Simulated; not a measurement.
Results of a calculation; reference values are marked as such.
Isoelectronic series with 37 electrons, all held in the configuration [Kr] 5s1, which need not be the ground one along the series. Level of theory: scalar-relativistic Kohn-Sham, LDA (Slater exchange, Perdew-Wang correlation), spin-polarised, spherical densities, point nucleus; open shells are filled with parallel spins first (spin-orbit coupling, left out, can overturn this in heavy ions) (a radial shooting solver on a logarithmic mesh with Libxc functionals). Total energies (hartree) and mean radii <r> (bohr) (* marks an orbital that is empty in some or all of the ions):

ion    E (hartree)  5s down*   5s up  4p down
Rb     -2977.65087     5.218   5.046    1.724
Mo5+   -4038.64387     2.325   2.324    1.159
Ag10+  -5279.28483     1.664   1.666   0.8974
Te15+  -6703.44542     1.317   1.319   0.7375
La20+   -8316.2475     1.095   1.097   0.6275
Sm25+  -10123.9248    0.9385  0.9397   0.5464
Ho30+  -12133.9228    0.8208  0.8217   0.4838
Hf35+  -14355.1016    0.7284  0.7293   0.4339
Ir40+  -16798.0352    0.6538  0.6545   0.3930
Pb45+  -19475.4348    0.5919  0.5925   0.3589
Fr50+  -22402.7515    0.5395  0.5400   0.3299
U55+   -25599.0553    0.4943  0.4948   0.3049
Bk60+  -29088.3603    0.4549  0.4553   0.2831
No65+  -32901.7092    0.4200  0.4203   0.2640

Cost: 14 timed runs behind this took 0.2 to 4 s of wall time each (median 0.21 s), on one thread of AMD EPYC 7R43. The hosts were shared with other jobs.
